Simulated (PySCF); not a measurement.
CH₂N, charge -1, singlet, geometry from GFN2-xTB (a state made from the parent by changing its charge) (in this run its highest filled SCF level lies above zero, so its values depend strongly on the basis, on diffuse functions most of all). Base run: PySCF with M062X/def2-SVP.

Input for PySCF:
```python
from pyscf import gto, scf, dft, solvent

mol = gto.M(
    atom='''
C    -0.45489364    0.08726094    0.01112779
N     0.72552550   -0.13917548   -0.01774810
H    -1.35210360   -0.70472398    0.06816677
H    -0.99721310    1.15538666   -0.01069682
''',
    basis='def2-svp',
    charge=-1,
    verbose=3,
)

mf = dft.RKS(mol)
mf.xc = 'm062x'
mf.kernel()
```

Each row names what was changed in the base input (with any setting that the change needs).

```tsv
change	ΔE vs base (kcal/mol)	HOMO-LUMO gap (eV)
base	0.000	7.61
model = IEF-PCM; solvent = toluene; vdw_scale = 1.4	-36.91	7.81
model = C-PCM; solvent = toluene	(withheld)	(withheld)
model = IEF-PCM; solvent = chloroform	-56.15	8.18
model = IEF-PCM; solvent = toluene; vdw_scale = 1.1	(withheld)	(withheld)
model = ddCOSMO; solvent = toluene	-39.10	7.95
model = IEF-PCM; solvent = toluene; r_probe = 0.5	(withheld)	(withheld)
model = IEF-PCM; solvent = toluene	-41.02	8.00
model = COSMO; solvent = toluene	-33.98	7.95
model = IEF-PCM; solvent = water	-70.9	8.38
model = IEF-PCM; solvent = toluene; lebedev_order = 41	-41.05	7.99
model = IEF-PCM; solvent = n-hexane	-33.13	7.91
```

Question: Complete the blanks.

Answer: 
- model = C-PCM; solvent = toluene, ΔE vs base (kcal/mol): -41.21
- model = C-PCM; solvent = toluene, HOMO-LUMO gap (eV): 8.02
- model = IEF-PCM; solvent = toluene; vdw_scale = 1.1, ΔE vs base (kcal/mol): -42.95
- model = IEF-PCM; solvent = toluene; vdw_scale = 1.1, HOMO-LUMO gap (eV): 8.13
- model = IEF-PCM; solvent = toluene; r_probe = 0.5, ΔE vs base (kcal/mol): -34.57
- model = IEF-PCM; solvent = toluene; r_probe = 0.5, HOMO-LUMO gap (eV): 7.76

The base is the gas phase, so ΔE is the electrostatic part of solvation at a fixed geometry, without cavity and dispersion terms.

The gas-phase anion may not be bound at this level, which the solvent then changes.
